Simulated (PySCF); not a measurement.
Gas-phase reaction: AlH3 + 3 C2HF3 + 2 H2 → Al(CH3)2F + 2 CH2FCF3

Method: PySCF energies plus ideal-gas RRHO corrections (1 bar). † marks an energy on the PBE0/def2-TZVP geometry and frequencies; other levels use their own. MP2 freezes the core. 6-31G* has spherical d functions here. All species are closed-shell singlets. B3LYP is the form with VWN-RPA correlation. AlH3, Al(CH3)2F: computed as isolated molecules; such fragments, hydroxides, amides, oligomers or adducts are transient or little studied in the gas. MP2 isn't extrapolated to the basis-set limit.

```
level              ΔH°(298 K), kJ
-----------------  --------------
B3LYP/def2-TZVP†             -837
BLYP/def2-TZVP†               ___
HF/6-31G*                     ___
M06-2X/def2-TZVP†            -916
MP2/def2-SVP†                -940
MP2/def2-TZVPP†              -945
PBE/def2-SVP                  ___
PBE0/def2-QZVP†              -902
PBE0/def2-TZVP               -898
r2SCAN/def2-TZVP†             ___
```

Task: Fill in the missing entries.

Result: 
- BLYP/def2-TZVP†, ΔH°(298 K), kJ: -772
- HF/6-31G*, ΔH°(298 K), kJ: -939
- PBE/def2-SVP, ΔH°(298 K), kJ: -843
- r2SCAN/def2-TZVP†, ΔH°(298 K), kJ: -900
